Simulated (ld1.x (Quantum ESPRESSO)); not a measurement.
**Pseudopotential generation for lithium (Li): PAW, PBEsol, scalar-relativistic.**

ld1.x (Quantum ESPRESSO) 7.5 input, shortened:

```
&input
   title='Li', zed=3., rel=1, dft='PBESOL', iswitch=3,
   config='[He] 2s0.5 2p0 3d-2'
 /
 &inputp
   pseudotype=3, lpaw=.true., tm=.true., lloc=-1, rcloc=3.45,
   nlcc=.false.,
   which_augfun='PSQ', rmatch_augfun_nc=.true.
 /
5
1S  1  0   2.00   0.00  0.95  1.20  0.0
2S  2  0   0.50   0.00  0.95  1.20  0.0
2P  2  1   0.00   0.00  3.50  4.25  0.0
2P  2  1   0.00   0.30  3.50  4.25  0.0
3D  3  2  -2.00  -0.10  3.85  4.65  0.0
 &test
   configts(1)='1s2 2s0.5 2p0'
 /
```

What the tests gave:

```
Cutoffs needed                            : 45 Ry and 60 Ry (the cutoffs (Ry, on a coarse ladder) from which the occupation-weighted sum of valence levels, in a spherical-Bessel basis at the reference potential, stays within 10 and 1 mRy of its value at 400 Ry)
Ghost test                                : no extra level below or beside the all-electron valence levels (s, p, d, f tested) (spherical-Bessel basis up to 400 Ry, 20 bohr box)
Configuration tests                       : 4 of 4 tests not solved or not reliable; not counted: 1s2 2s1 2p0 (solver errors, printed error -94.9 eV); 1s2 2s0 2p0 (solver errors, printed error -83.5 eV); 1s2 2s0 2p1 (solver errors, printed error -78.3 eV); 1 more
Lowest eigenvalue of the overlap operator : 0.01 (d channel)
Density cutoff estimated by the generator : 326 Ry
```

Generation and tests took about 2.6 s on one core of a shared server CPU.
